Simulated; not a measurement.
The numbers below are computed, except where a source is named.
Kinetic energies: the exact non-interacting value of the Kohn-Sham orbitals and orbital-free approximations, in hartree. Species: Ni18+ [Ne]; Fr83+ [He] 2s2; Nb31+ [Ne]; Cs [Xe] 6s1; Bi [Hg] 6p3. Level of theory: non-relativistic Kohn-Sham, exchange-only LDA, spin-polarised, spherical densities, point nucleus (a radial shooting solver on a logarithmic mesh with Libxc functionals). Every spin shell is full or empty, so the densities are truly spherical. Functionals are evaluated on that one density, not self-consistently.

functional        Ni18+    Fr83+    Nb31+       Cs       Bi
exact           1334.50  9316.65  3012.59  7545.28  20081.8
Thomas-Fermi     1248.7   8260.8   2827.8   7155.0    19167
TF + vW          2023.5    16277   4528.1    10192    26184
TF + vW/9        1334.8   9151.5   3016.7   7492.5    19947
TF + vW/5        1403.6   9864.0   3167.8   7762.4    20570
LC94             1343.4   9157.7   3036.0   7548.3    20087
APBEK            1344.4   9161.0   3038.0   7551.9    20092
revAPBEK         1348.9   9229.2   3047.7   7564.6    20119
Perdew 92        1334.9   9153.2   3017.1   7493.1    19948
Thakkar          1339.3   9171.5   3025.6   7497.6    19924
LKT              1732.6    13739   3887.1   8937.1    23231
PG1              1659.9    13085   3728.0   8636.3    22536
DePristo-Kress   1343.8   9055.6   3037.1   7535.1    20043
Ernzerhof        1345.5   9328.6   3040.9   7512.2    19988

Time and hardware: 5 timed runs behind this took 0.09 to 0.44 s of wall time each (median 0.13 s), on one thread (processor not recorded).
